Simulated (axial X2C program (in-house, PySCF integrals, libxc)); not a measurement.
## EsO⁺: the levels of the configuration f9 s1

Computed with an axial X2C code built on PySCF integrals: two-component X2C with atomic mean-field Coulomb and Gaunt terms, basis Es dyall-v3z, O dyall-v3z (cores contracted in-house). Orbitals come from Hartree–Fock averaged over the configuration Es f9 s1; CI then distributes these electrons over the f, s shells of Es.

R = 1.726 Å (near the minimum of the configuration average).

Active spinors (ω > 0):

```json
{"shell": "f", "ω": "5/2", "ε (eV)": "-20.97", "character": "100% Es f"}
{"shell": "f", "ω": "3/2", "ε (eV)": "-20.50", "character": "97% Es f"}
{"shell": "f", "ω": "7/2", "ε (eV)": "-19.12", "character": "100% Es f"}
{"shell": "f", "ω": "5/2", "ε (eV)": "-18.94", "character": "100% Es f"}
{"shell": "f", "ω": "1/2", "ε (eV)": "-18.93", "character": "80% Es f, 12% O p, 6% Es d"}
{"shell": "f", "ω": "3/2", "ε (eV)": "-18.01", "character": "89% Es f, 6% O p, 4% Es d"}
{"shell": "f", "ω": "1/2", "ε (eV)": "-17.15", "character": "77% Es f, 11% O p, 9% Es d"}
{"shell": "s", "ω": "1/2", "ε (eV)": "-9.48", "character": "77% Es s, 13% Es d, 5% Es p"}
```

Lowest levels of this model:

```tsv
Ω	energy (cm⁻¹)	g∥	configuration
8	0	21.40	99% f9 s1
7	819	17.28	56% f10 + 44% f9 s1
6	1730	14.42	86% f10 + 14% f9 s1
7	2266	17.91	82% f9 s1 + 18% f10
5	2682	11.77	94% f10 + 6% f9 s1
0	2900	0.00	90% f10 + 10% f9 s1
1	3019	2.54	91% f10 + 9% f9 s1
2	3306	4.97	92% f10 + 8% f9 s1
4	3364	9.41	95% f10 + 5% f9 s1
3	3533	7.24	94% f10 + 6% f9 s1
6	4059	14.51	98% f9 s1
8	4241	19.26	98% f10
7	5140	17.62	74% f9 s1 + 26% f10
0	5254	0.00	100% f9 s1
1	5371	3.27	100% f9 s1
2	5750	6.40	99% f9 s1
5	5949	11.34	100% f9 s1
3	6454	9.11	97% f9 s1
4	7097	10.10	97% f9 s1
6	7493	14.99	89% f9 s1 + 11% f10
4	8700	9.64	98% f9 s1
5	8871	12.58	95% f9 s1 + 5% f10
0	8945	0.00	92% f9 s1 + 8% f10
1	8954	2.81	92% f9 s1 + 8% f10
2	9035	5.20	94% f9 s1 + 6% f10
3	9057	6.85	96% f9 s1
6	11887	15.34	98% f9 s1
7	12025	18.73	98% f9 s1
0	12070	0.00	98% f9 s1
1	12253	2.94	98% f9 s1
```

g∥ is the magnitude of 2⟨Lz + ge Sz⟩ for the +Ω component.

Task: From Ω and g∥ of the lowest level, whose 2⟨Lz + ge Sz⟩ is positive, find ⟨Sz⟩ and ⟨Lz⟩ (ge = 2.0023).

Result: Ω = ⟨Lz⟩ + ⟨Sz⟩ = 8 and ⟨Lz⟩ + ge⟨Sz⟩ = 10.700, so ⟨Sz⟩ = 2.69 and ⟨Lz⟩ = 5.31.

Occupations of the active spinors in the lowest level by ω, shell by shell in order of energy: -7/2: 0.00; -5/2: 0.97 0.03; -3/2: 0.99 0.01; -1/2: 0.98 0.02 0.00; 1/2: 0.46 0.55 0.99; 3/2: 1.00 1.00; 5/2: 1.00 1.00; 7/2: 1.00. The leading determinant has weight 0.50 among 106.

This point took 4.4 s on 1 thread of AMD EPYC 7R43 64-Core Processor (Zen 3) (shared host).

There is no dynamic correlation: spin–orbit spacings and, for f shells, spacings inside one term are the most reliable numbers, splittings between terms come out too wide, and energies between configurations are not reliable, so the lowest level need not be the ground state of the molecule. At most 4 roots were kept for each Ω > 0 (twice that for Ω = 0) within 2.2 eV of the lowest, so higher up levels can be missing between those listed; levels with Ω > 0 are doubly degenerate and listed once, Ω = 0 levels singly. Some active spinors are only partly of the character that their shell is named for, so the shell names and counts are nominal. Along the bond the averaged SCF switches between close solutions, so this one may not be the lowest.
